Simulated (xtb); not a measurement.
methanol (CH₄O), singlet, at a GFN2-xTB geometry, atoms displaced at random by about 0.06 Å a coordinate; GFN2-xTB (xtb 6.7.1).

A correct input:

xtb was given this input:
```
$ xtb mol.xyz --gfn 2 --chrg 0 --uhf 0 --ohess --json

# file mol.xyz
6

C     -0.04665502     0.64829305    -0.03315259
O     -0.07795165    -0.75400587    -0.05111903
H     -1.17015770     0.88503727     0.00422844
H      0.87798852    -1.14651918    -0.00773205
H      0.43860615     1.06370479     0.85995190
H      0.42263446     1.07714059    -0.74743001
```

It converges to -8.22612 Eh.

Edit:
```diff
-$ xtb mol.xyz --gfn 2 --chrg 0 --uhf 0 --ohess --json
+$ xtb mol.xyz --gfn 2 --chrg 0 --uhf 0 --hess --json
```

**Question.** Predict the outcome of the edited job.

**Answer.** --hess was run on a geometry that wasn't optimised. The run ends without an error, but with the wrong result: -8.20379 Eh against -8.22612 Eh for the correct input (14.01 kcal/mol). Signs: gap 11.57 eV in place of 13.11 eV; gradient norm 0.204 Eh/bohr in place of 0.001 Eh/bohr.

Edit:
```diff
-$ xtb mol.xyz --gfn 2 --chrg 0 --uhf 0 --ohess --json
+$ xtb mol.xyz --gfn 3 --chrg 0 --uhf 0 --ohess --json
```

**Question.** Predict the outcome of the edited job.

**Answer.** --gfn 3 names no method. The program accepts it and gives the same energy as the correct input, -8.22612 Eh, so here the slip does no harm.

Edit:
```diff
-$ xtb mol.xyz --gfn 2 --chrg 0 --uhf 0 --ohess --json
+$ xtb mol.xyz --gfn 2 --chrg 0 --uhf 0 --ohess --charge=0 --json
```

**Question.** Predict the outcome of the edited job.

**Answer.** An option is misspelt. The program ignores the option; the run is otherwise unchanged.
